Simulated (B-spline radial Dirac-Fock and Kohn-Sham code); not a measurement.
# Characteristic X-ray lines: Cf⁵³⁺

System: Cf⁵³⁺, configuration 1s2 2s2 2p6 3s2 3p6 3d10 4s2 4p6 4d9.

Calculated with a radial atomic solver, using Dirac-Fock energy differences between relaxed states, corrected for Breit and QED terms. A line energy is the difference of two single-hole energies; the list is a selection of electric-dipole transitions between resolved j subshells. Correlation energy is missing from these numbers.

| line | energy (eV) | wavelength (Å) |
| --- | --- | --- |
| K-N3 | 134053.2 | 0.092489 |
| K-N2 | 133652.9 | 0.092766 |
| K-M3 | 129890.0 | 0.095453 |
| K-M2 | 128635.6 | 0.096384 |
| K-L3 | 115032.7 | 0.10778 |
| K-L2 | 109830.1 | 0.11289 |
| L1-N3 | 25134.4 | 0.49328 |
| L1-N2 | 24734.1 | 0.50127 |
| L2-N1 | 23634.5 | 0.52459 |
| L1-M3 | 20971.2 | 0.59121 |
| L2-M4 | 20678.3 | 0.59959 |
| L1-M2 | 19716.8 | 0.62882 |
